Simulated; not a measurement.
Results of a calculation; reference values are marked as such.
Valence configurations of neutral hassium (all share [Rn]). Level of theory: scalar-relativistic Kohn-Sham, r2SCAN, spin-polarised, spherical densities, finite nucleus; open shells are filled with parallel spins first (spin-orbit coupling, left out, can overturn this in heavy ions); meta-GGA in the generalised Kohn-Sham scheme; Fermi nuclear charge, rms radius 5.97 fm (estimated from 0.836 A^(1/3) + 0.57 fm) (a radial shooting solver on a logarithmic mesh with Libxc functionals). Order these by energy: 5f14 6d5.5 7s2 7p0.5; 5f14 6d6 7s1.5 7p0.5; 5f12.5 6d7 7p2.5; 5f12 6d8 7s2; 5f13 6d7 7s2; 5f13 6d6.5 7s2 7p0.5; 5f14 6d4 7s2 7p2; 5f14 6d5 7s2 7p1; 5f14 6d6 7s2; 5f12.5 6d7 7s2 7p0.5.

Answer. From the lowest, in eV above it: 5f14 6d6 7s2 0.000; 5f14 6d5.5 7s2 7p0.5 1.309; 5f14 6d6 7s1.5 7p0.5 2.666; 5f14 6d5 7s2 7p1 2.693; 5f14 6d4 7s2 7p2 10.305; 5f13 6d7 7s2 41.838; 5f13 6d6.5 7s2 7p0.5 43.919; 5f12.5 6d7 7s2 7p0.5 66.717; 5f12.5 6d7 7p2.5 81.583; 5f12 6d8 7s2 87.695. NIST lists [Rn] 5f14 6d6 7s2 as the ground configuration; this level of theory agrees among the configurations tried. The energies are those of spherical high-spin densities, not of single terms.

Run times: 10 timed runs behind this took 0.41 to 0.46 s of wall time each (median 0.43 s), on one thread of Arm Neoverse N1. The hosts were shared with other jobs.
